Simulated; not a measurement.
Reactions of CH₅BBrN, SMILES `CNBBr`.

Program: an electronic-structure code. Geometries: PBE0-D4/def2-TZVP. ΔE: electronic, gas phase. CCSD(T)/CBS is the MP2 limit (def2-TZVPP, def2-QZVPP) plus CCSD(T) − MP2 in def2-TZVPP, frozen cores. This one scheme is used for every species. Functionals use def2-TZVPP. def2 core potentials past Kr. For Br, Ga, Zr outer-core shells are correlated without core-valence functions, which leaves a few kJ/mol of doubt a bond. Scalar relativity is left out up to krypton. Each species was taken in one conformer, which may not be the lowest. Close contacts that the SMILES don't draw, and that count in the energies: Br···B 2.32 Å in `BCBr`.

```csv
reaction,CCSD(T)/CBS(def2) (kcal/mol)
`CNBBr` + `CB(O)Br` → `COB(C)Br` + `NBBr`,?
`CNBBr` + `C=O` → `O=CBBr` + CH₃NH₂,38.1
`CNBBr` + `[CH3][Zr]([NH2])([OH])[OH]` → `C[O][Zr]([CH3])([NH2])[OH]` + `NBBr`,4.4
`CNBBr` + NH₃ → `CNBN` + HBr,0.8
`CNBBr` + H₂ → `BNC` + HBr,15.5
`CNBBr` + `BCCBr` → `CNBCBr` + `BCBr`,19.9
`CNBBr` + `C[N](C)[GaH2]` → `C[N](C)[GaH][BH]Br` + CH₃NH₂,?
```

Question: Fill in the missing values. (Best estimate.)

Answer: Computed: `CNBBr` + `CB(O)Br` → `COB(C)Br` + `NBBr`: +5.5 kcal/mol; `CNBBr` + `C[N](C)[GaH2]` → `C[N](C)[GaH][BH]Br` + CH₃NH₂: +38.4 kcal/mol.

Largest T1 diagnostic: 0.016, for `[CH3][Zr]([NH2])([OH])[OH]`.

Wall-clock times of runs on species here: PBE0-D4/def2-TZVP vibrational analysis (17 runs), 0.15 s to 5.1 min each. They ran on 2 to 4 threads of various AMD EPYC and Arm Neoverse processors (where recorded), plus one NVIDIA H100 GPU for 3 of the runs. Some shared hosts and GPUs; development build.
